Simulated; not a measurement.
Values are calculated unless marked as measured or tabulated.
All-electron atom: Au8+ in [Kr] 4d10 4f14 5s1 5p6 5d3 5f1 (not the ground configuration). Level of theory: scalar-relativistic Kohn-Sham, BP86, spin-polarised, spherical densities, point nucleus; open shells are filled with parallel spins first (spin-orbit coupling, left out, can overturn this in heavy ions) (a radial shooting solver on a logarithmic mesh with Libxc functionals).

Normalised radial functions P(r) = r R(r), r in bohr:

```
   r/bohr * 5s down, o 4f down, + 5p up (the largest magnitude, 1.44, reaches the edge; | marks zero, & curves that meet)
 0.001745                             & *
 0.002327                             &  *
 0.003104                             &  *
  0.00414                             &   *
 0.005521                             o+  *
 0.007364                             o+  *
 0.009822                             o + *
   0.0131                             o  &
  0.01747                             o*  +
   0.0233                           * o    +
  0.03108                         *   o     +
  0.04146                       *     o     +
  0.05529                       *     |o  +
  0.07434                            *+ o
  0.09915                       +     |    &
   0.1322                     +       |        &
   0.1764                        +    |     *        o
   0.2352                       *     |   +                o
   0.3138                *            |           +             o
   0.4185                      *      |        +                 o
   0.5582                        +    |         *            o
   0.7444           +                 |              o       *
   0.9929       +                     |       o             *
    1.324              +              |  o        *
    1.766                       +     |o  *
    2.356                            +o*
    3.142                             &
    4.191                             &
    5.589                             &
```

5s down (empty): eigenvalue -238.36 eV, 4 radial nodes at r = 0.0198, 0.0796, 0.206, 0.477 bohr, <r> = 0.895 bohr, 90 % of the charge inside 1.27 bohr. 4f down: eigenvalue -218.71 eV, 0 radial nodes, <r> = 0.491 bohr, 90 % of the charge inside 0.783 bohr. 5p up: eigenvalue -190.35 eV, 3 radial nodes at r = 0.0727, 0.210, 0.513 bohr, <r> = 1.01 bohr, 90 % of the charge inside 1.43 bohr.

Time and hardware: the run behind this needed 0.37 s of wall time on one thread of Intel Xeon Platinum 8488C. The host was shared with other jobs.
